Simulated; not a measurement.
Someone proposes this structure and relaxes it. CH(OH), start shape: bent 120.

```xyz
4

C      0.6007     0.0000    -0.3736
H      1.5728     0.0000     0.1876
O     -0.6894     0.0000     0.3712
H     -1.4840     0.0000    -0.1852
```
Charge 0, spin multiplicity 1.

**Question.** What does the optimisation end at, by frozen-core CCSD(T)/def2-TZVP, restricted?

**Answer.** After 7 energy evaluations the energy has fallen by 24.9 kcal/mol and the intended bonds are there, in a shape that is bent, 102°. The end point (Cs): minimum.

Final geometry:
Bonds (Å): C1–H2 1.116, C1–O3 1.317, O3–H4 0.971; angles (°): H2–C1–O3 102.2, C1–O3–H4 107.6.

The log notes that the restricted HF determinant, a minimum among restricted ones, is lowered by spin polarisation, as is common in HF with low-lying triplets, stretched bonds or diradicals. Bonds are judged by distance (1.2 times the sum of covalent radii, 1.32 for bridging hydrogen, 1.5 where pieces are held stiffly; atoms across a flat four-ring of two O, N, S or halogen bridges, and doubly bridged s-block atoms, are not joined).
